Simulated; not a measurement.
The darmstadtium ion Ds0.5+, configuration [Rn] 5f14 6d7 7s1 7p1.5 (fractional occupations, a model configuration). Calculated with a radial shooting solver on a logarithmic mesh with Libxc functionals: Dirac Kohn-Sham, LDA (Slater exchange, Perdew-Wang correlation), spin-unpolarised, spherical densities, point nucleus; open shells are shared between the two j in proportion to 2j + 1. Some entries of the table are withheld. Estimate them.

| orbital | occ. | eigenvalue (eV) | r(max) (bohr) | <1/r> (bohr^-1) |
|---|---|---|---|---|
| 1s1/2 | 2 | -183364.4 | 0.005471 | 182.6 |
| 2s1/2 | 2 | -36936.30 | (1) | 48.45 |
| 2p1/2 | 2 | -35759.02 | 0.02364 | 48.08 |
| 2p3/2 | 4 | -25936.68 | 0.03535 | 28.13 |
| 3s1/2 | 2 | -9838.400 | 0.1026 | 16.94 |
| 3p1/2 | 2 | -9316.433 | 0.09376 | 16.75 |
| 3p3/2 | 4 | -6950.379 | 0.1165 | 11.43 |
| 3d3/2 | 4 | -6209.614 | 0.08817 | 11.33 |
| 3d5/2 | 6 | -5798.111 | 0.09377 | 10.53 |
| 4s1/2 | 2 | -2780.121 | 0.2274 | 7.184 |
| 4p1/2 | 2 | -2536.236 | 0.2223 | 7.038 |
| 4p3/2 | 4 | -1867.077 | 0.2643 | 5.225 |
| 4d3/2 | 4 | -1509.294 | 0.2502 | 5.059 |
| 4d5/2 | 6 | -1399.777 | 0.2611 | 4.770 |
| 4f5/2 | 6 | -929.2066 | 0.2138 | 4.555 |
| 4f7/2 | 8 | -897.2341 | 0.2184 | 4.448 |
| 5s1/2 | 2 | -710.7010 | 0.4542 | 3.305 |
| 5p1/2 | 2 | -604.9047 | 0.4601 | 3.178 |
| 5p3/2 | 4 | -415.4954 | 0.5398 | 2.473 |
| 5d3/2 | 4 | -267.7761 | 0.5598 | 2.267 |
| 5d5/2 | 6 | -240.8782 | 0.5827 | 2.146 |
| 6s1/2 | 2 | (2) | 0.9102 | 1.442 |
| 6p1/2 | 2 | (3) | 0.9624 | 1.320 |
| 5f5/2 | 6 | -68.6174 | 0.6352 | 1.752 |
| 5f7/2 | 8 | -63.2467 | 0.6484 | 1.705 |
| 6p3/2 | 4 | (4) | 1.162 | 1.019 |
| 6d3/2 | 2.8 | -16.5625 | 1.418 | 0.7525 |
| 7s1/2 | 1 | -15.5578 | 2.124 | 0.5279 |
| 6d5/2 | 4.2 | -13.7600 | 1.505 | 0.6965 |
| 7p1/2 | 0.5 | -8.4034 | 2.515 | 0.4231 |
| 7p3/2 | 1 | -5.1778 | 3.281 | 0.3168 |

Answer. 
(1) 2s1/2 r(max) (bohr): 0.03566
(2) 6s1/2 eigenvalue (eV): -129.4133
(3) 6p1/2 eigenvalue (eV): -93.0269
(4) 6p3/2 eigenvalue (eV): -55.7121

The calculation behind this took 0.23 s on one thread (processor not recorded).
